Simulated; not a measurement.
Computed order of ionisation of tennessine. At each step one electron was removed from each of the four highest sub-shells of the ion before, moves of one valence electron (up to charge 6) and the configuration listed by NIST were tried, and the lowest configuration was kept. All-electron calculation, scalar-relativistic Kohn-Sham, r2SCAN, spin-polarised, spherical densities, finite nucleus; meta-GGA in the generalised Kohn-Sham scheme; Fermi nuclear charge, rms radius of each element as measured or else 0.836 A^(1/3) + 0.57 fm. Program: a radial shooting solver on a logarithmic mesh with Libxc functionals. Open shells are filled with parallel spins first.

| species | lowest configuration found | margin to the next tried (eV) | IE (eV) |
|---|---|---|---|
| Ts | [Rn] 5f14 6d10 7s2 7p5 | 19.015 | 9.156 |
| Ts+ | [Rn] 5f14 6d10 7s2 7p4 | 20.088 | 15.804 |
| Ts2+ | [Rn] 5f14 6d10 7s2 7p3 | 21.498 | 26.772 |
| Ts3+ | [Rn] 5f14 6d10 7s2 7p2 | 19.139 | 35.060 |
| Ts4+ | [Rn] 5f14 6d10 7s2 7p1 | 21.020 | 43.306 |
| Ts5+ | [Rn] 5f14 6d10 7s2 | 23.443 | 77.830 |
| Ts6+ | [Rn] 5f14 6d10 7s1 | 11.263 | 91.061 |
| Ts7+ | [Rn] 5f14 6d10 | 11.591 | 117.35 |
| Ts8+ | [Rn] 5f14 6d9 | 76.527 | 133.71 |
| Ts9+ | [Rn] 5f14 6d8 | 77.930 | 150.38 |
| Ts10+ | [Rn] 5f14 6d7 | 79.400 | 167.29 |
| Ts11+ | [Rn] 5f14 6d6 | 80.950 | 184.26 |
| Ts12+ | [Rn] 5f14 6d5 | 82.689 | 209.08 |
| Ts13+ | [Rn] 5f14 6d4 | 76.836 | 227.56 |

Open shells are spherical and high-spin; term and fine-structure splittings are not resolved. Spin-orbit splitting is averaged out at the scalar-relativistic level.

Time and hardware: 15 timed runs behind this needed 0.64 to 7.5 s of wall time each (median 0.68 s), on one thread (processor not recorded).
